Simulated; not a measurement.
`[SiH3]C[SiH](Cl)Cl` + `O[SiH](F)[SiH3]` → `F[SiH]([SiH3])O[SiH3]` + `C[SiH](Cl)Cl` at 500 K and 1 bar (ligand exchange at the Si–C bond).

Program: an electronic-structure code. Geometries: PBE0-D4/def2-TZVP. ΔE: electronic, gas phase. CCSD(T)/CBS adds triple-zeta CCSD(T) − MP2 to the extrapolated MP2 energy (def2 sets, frozen cores). Each species was taken in one conformer, which may not be the lowest.

```
                species  CCSD(T)/CBS energy (Eh)  H − E (kJ/mol)  S (J/(mol·K))
   `[SiH3]C[SiH](Cl)Cl`              -1539.49563           223.0          460.9
      `O[SiH](F)[SiH3]`               -756.23815           178.6          403.0
`F[SiH]([SiH3])O[SiH3]`              -1046.55730           234.7          493.4
         `C[SiH](Cl)Cl`              -1249.21450           167.9          382.5
```

H − E and S are ideal-gas, rigid-rotor, harmonic terms from PBE0-D4/def2-TZVP, for one conformer and one mirror image of each species. 1 Eh = 2625.50 kJ/mol, R = 8.31446 J/(mol·K).

By hand: ΔE, ΔH, ΔS and ΔG.

ΔE = (-1046.55730) + (-1249.21450) − (-1539.49563) − (-756.23815) = -0.03802 Eh = -99.8 kJ/mol. Δ(H − E) = 234.7 + 167.9 − 223.0 − 178.6 = 1.0, so ΔH = -98.8 kJ/mol. ΔS = 493.4 + 382.5 − 460.9 − 403.0 = 12.0 J/(mol·K). ΔG = -98.8 − 500 × (12.0)/1000 = -104.8 kJ/mol.

By hand: the equilibrium constant, and the temperature at which ΔG would vanish if ΔH and ΔS stayed fixed.

log₁₀ K = −ΔG/(RT ln 10) = 10.9. ΔH and −TΔS have one sign here, so there is no such temperature.

The number of gas molecules stays the same, so ΔS is small and ΔH decides. A doubt of 5 kJ/mol in ΔE shifts log₁₀ K by 0.5 here. Other conformers and mirror images would add mixing entropy, several J/(mol·K) or more a flexible species. Modes under 60 cm⁻¹, often nearly free rotors, make the harmonic entropy too high. These are equilibria of isolated gas molecules and say nothing of rates. Largest T1 diagnostic: 0.013 (customary marks: 0.02 for closed shells, 0.045 for open ones).

ΔS is within the doubt of such terms, so its sign, and with it that verdict, could turn.

Wall-clock times of runs on species here (8 to 12 atoms): PBE0-D4/def2-TZVP relaxation (4 runs), 21 s to 7.6 min each; PBE0-D4/def2-TZVP vibrational analysis (4 runs), 1.9 to 5 min each. They ran on 2 to 4 threads of Arm Neoverse V1 (where recorded). Some hosts were shared with other jobs. The program was a development build.
